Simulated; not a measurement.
Reactions of CH₄BFO (`COBF`).

Gas-phase electronic energies from the program, PBE0-D4/def2-TZVP geometries. CCSD(T)/CBS adds triple-zeta CCSD(T) − MP2 to the extrapolated MP2 energy (def2 sets, frozen cores). This one scheme is used for every species. DFT in def2-TZVPP. Triplets are unrestricted, without spin–orbit coupling. One conformer a species, not always the lowest.

```tsv
reaction	CCSD(T)/CBS(def2) (kJ/mol)
`COBF` + `N=CN=CN` → `N/C=N/BF` + `COC=N`	?
`COBF` → `CB(O)F`	?
`COBF` + `ClCC1=CN1` → `COB(F)Cl` + `CC1=CN1`	-152
`COBF` → `[CH2]` (triplet) + `OBF`	380
`COBF` + `C[Si](C)(C)O` → `C[Si](C)(C)OBF` + CH₃OH	-5
`COBF` + HCl → `COBCl` + H–F	52
`COBF` + `NCC(N)N` → `NCBF` + `COC(N)N`	158
`COBF` + `CC(=O)C=C(C)C` → `CC(C)=CBF` + `COC(C)=O`	77
`COBF` + `FCS` → `FBSCF` + CH₃OH	76
`COBF` → `OBCF`	?
```

(1) Fill in the missing values. (Estimate.)

Largest T1 diagnostic: 0.015, for `N=CN=CN`.

Answers

(1) The program gave: `COBF` + `N=CN=CN` → `N/C=N/BF` + `COC=N`: +47.2 kJ/mol; `COBF` → `CB(O)F`: -106.7 kJ/mol; `COBF` → `OBCF`: +154.3 kJ/mol.

Wall-clock times of runs on species here: PBE0-D4/def2-TZVP vibrational analysis (20 runs), 1.2 s to 4.6 min each. They ran on 2 to 4 threads of various AMD EPYC, Arm Neoverse and Intel Xeon processors (where recorded), plus one NVIDIA H100 GPU for one of the runs. Some shared hosts and GPUs; development build.
